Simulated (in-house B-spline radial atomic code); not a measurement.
**RPA and G0W0 on BLYP: Db5+**

Configuration [Rn] 5f14, mean-field start BLYP. Computed with a B-spline radial code for spherical atoms: all electrons, scalar-relativistic (spin-free one-electron X2C), finite nucleus, each spin shell either full or empty, empty states to l = 9 with an (l + 1/2)⁻⁴ tail; G0W0 by contour deformation at full frequency.

Without the two-electron picture change, the correlation of inner shells comes somewhat too large for so heavy an element.

Command:
```bash
python run_gw.py task.json out
```
Settings (radii: box in bohr, nucleus in fm):
```
Z                        105
electrons                100
configuration            [Rn] 5f14
hamiltonian              x2c
method                   b88,lyp
lmax                     9
rms_radius               5.95995
spin_polarised           False
box_radius               10.43
intervals                66
```

Time taken, with all properties: 4.7 s on 1 thread of Arm Neoverse V2, with other jobs on the host.

Energies (hartree):

```json
{"term": "mean-field total", "value": "-39519.00576"}
{"term": "Hartree-Fock functional on these orbitals", "value": "-39504.27058"}
{"term": "direct second order", "value": "-11.31"}
{"term": "second-order exchange", "value": "2.7098"}
{"term": "SOSEX correction", "value": "2.5471"}
```

Task: What is the RPA correlation energy, and what remains with SOSEX?

Result: RPA gives -9.8796 hartree (-2.69 eV per electron); RPA + SOSEX gives -7.3325, and the second-order doubles -8.6003 hartree (no singles). RPA lacks exchange-type terms and so overcorrelates at short range.

Quasi-particle levels (eV):

```tsv
level	occupied	mean field	Σx - vxc	Σc	QP weight	G0W0
5f	yes	-76.12	-12.21	?	?	?
6p	yes	-89.31	-8.78	-0.71	0.957	-98.80
6d	no	-49.56	6.85	-1.65	0.974	-44.36
```

G0W0 = mean field + (Σx - vxc) + Σc, with Σc (partial-wave tail included) taken at the quasi-particle energy. Only the outer levels were computed. Levels of low weight are left out.

Task: Where does G0W0 put 5f?

Result: At -86.93 eV, with Σc = 1.41 eV and a quasi-particle weight of 0.937. The tabulated removal energy is 86 ± 2 eV (NIST, tabulated theory); the calculation leaves out spin-orbit coupling, Breit and QED terms, and what these don't explain is the method's own error.
